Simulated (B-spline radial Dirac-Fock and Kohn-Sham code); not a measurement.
**Binding energies of Cm⁷⁵⁺ at several levels of theory**

System: the Cm⁷⁵⁺ ion, configuration [Ar] 3d3.

The density-functional columns are spherical, spin-unpolarised Dirac-Kohn-Sham results without Breit or QED terms: −ε is minus the orbital energy of the initial state and ΔSCF the difference of two total energies. The reference in the last column comes from Dirac-Fock (average of configuration) total-energy differences with a finite nucleus, the Breit interaction including its frequency dependence, and self-energy and vacuum-polarisation corrections. All numbers are from a B-spline atomic structure program, in eV; a selection of levels is shown. For the 1s level of heavy atoms much of the gap between ΔSCF and the reference is the Breit and QED part, -857.0 eV here; for other levels the error of the functional can be larger.

```csv
level,LDA −ε,LDA ΔSCF,Dirac-Fock
K,134545.2,135433.4,134572.0
L1,30465.6,30680.0,30677.6
L2,29721.8,29990.6,29852.2
L3,24930.5,25144.6,25106.5
M1,11700.5,11788.7,11810.9
M2,11401.3,11496.2,11467.4
M3,10152.6,10236.2,10229.6
"M4,5",9585.2,9681.4,9672.4
```

Values without a named source are computed, but for edge energies of neutral atoms, which are taken from tables.
